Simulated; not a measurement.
`[CH3][AlH][SiH2][AlH2]` + `[OH][AlH][SiH3]` → `[AlH2][SiH2][O][AlH][SiH3]` + `[CH3][AlH2]`  (cleavage of the Si–Al bond)

Calculated with an electronic-structure code (gas phase, PBE0-D4/def2-TZVP geometries, no zero-point term in ΔE). CBS: MP2 limit from def2 TZ/QZ plus the TZ coupled-cluster correction, frozen cores. This one scheme is used for every species. DFT in def2-TZVPP. B3LYP here is the variant with VWN-RPA as its local correlation; programs differ in this. Each species was taken in one conformer, which may not be the lowest. Close contacts that the SMILES don't draw, and that count in the energies: H···Al 1.82 Å in `[AlH2][SiH2][O][AlH][SiH3]`.

`[CH3][AlH][SiH2][AlH2]`:

Cartesian coordinates in Å:
```
C -1.080 -1.909 -1.119
Al -0.027 -1.310 0.412
Si -0.124 1.008 1.193
Al 1.460 2.406 -0.024
H -1.740 -1.137 -1.521
H -1.695 -2.774 -0.848
H -0.419 -2.244 -1.926
H 0.977 -2.326 1.118
H 0.157 1.080 2.659
H -1.504 1.541 0.965
H 1.066 3.006 -1.443
H 2.928 2.659 0.534
```

`[OH][AlH][SiH3]`:

Z-matrix (Å, degrees):
```
Si
Al 1 2.447
H 1 1.492 2 110.4
H 1 1.488 2 112.9 3 -120.8
H 1 1.492 2 110.7 3 118.0
O 2 1.698 1 116.2 3 114.7
H 2 1.590 1 124.9 3 -65.0
H 6 0.956 2 123.1 1 -179.6
```

`[AlH2][SiH2][O][AlH][SiH3]`:

Z-matrix (Å, degrees):
```
Al
Si 1 2.778
Al 1 2.806 2 53.2
Si 1 2.469 2 87.3 3 -59.9
H 1 1.878 2 32.7 3 166.1
H 1 1.582 2 122.7 3 140.6
H 1 1.722 2 78.4 3 33.0
H 2 1.487 1 112.9 3 118.0
H 2 1.490 1 122.6 3 -108.7
O 3 1.731 1 83.2 2 -115.2
H 3 1.576 1 142.4 2 106.6
H 4 1.491 1 113.2 2 175.0
H 4 1.492 1 116.8 2 -59.9
```

`[CH3][AlH2]`:

```xyz
7

C    -0.787   -0.421    0.074
Al    0.925    0.506   -0.057
H    -1.614    0.255    0.305
H    -1.024   -0.891   -0.888
H    -0.774   -1.221    0.818
H     0.989    2.030   -0.505
H     2.284   -0.258    0.253
```

CCSD(T)/CBS gives -1.25 eV.

Problem. Another level gave -1.08 eV. Which?
A. ωB97X-V/def2-TZVPP
B. CCSD/def2-TZVPP
C. PBE/def2-TZVPP
D. B3LYP/def2-TZVPP

Solution. C. PBE -1.08, CCSD/def2-TZVPP -1.16, ωB97X-V -1.25, B3LYP -0.99 eV.

Largest T1 diagnostic among the species: 0.015.

The D4 term adds −0.19 eV with B3LYP and −0.10 eV with PBE0; it sums over pairs of atoms, weighted by their polarisabilities, and B3LYP, whose exchange is more repulsive, gets the larger term. From PBE to PBE0 (25 % exact exchange), in def2-TZVPP and without D4, ΔE moves by −0.07 eV. In def2-TZVPP, CCSD(T) changes the Hartree–Fock value by −0.29 eV (the triples alone add −0.06 eV) and MP2 changes it by −0.38 eV.

CCSD(T)/CBS has its own doubt, a few kJ/mol and more with outer-core shells, so smaller differences from it don't rank the levels.

Wall times of runs on species here (7 to 13 atoms): PBE0-D4/def2-TZVPP single point (4 runs), 1.2 to 7 s each; wB97X-V/def2-TZVPP single point (4 runs), 3.4 to 15 s each; PBE0-D4/def2-TZVP relaxation (4 runs), 4.3 to 51 s each; CCSD(T)/def2-TZVPP single point (4 runs), 6 s to 15 min each; PBE0-D4/def2-TZVP vibrational analysis (3 runs), 36 s to 5 min each. They ran on 2 to 4 threads of Arm Neoverse V1 or Arm Neoverse V2 (where recorded). Some hosts were shared, so the times are rough. The program was a development build.
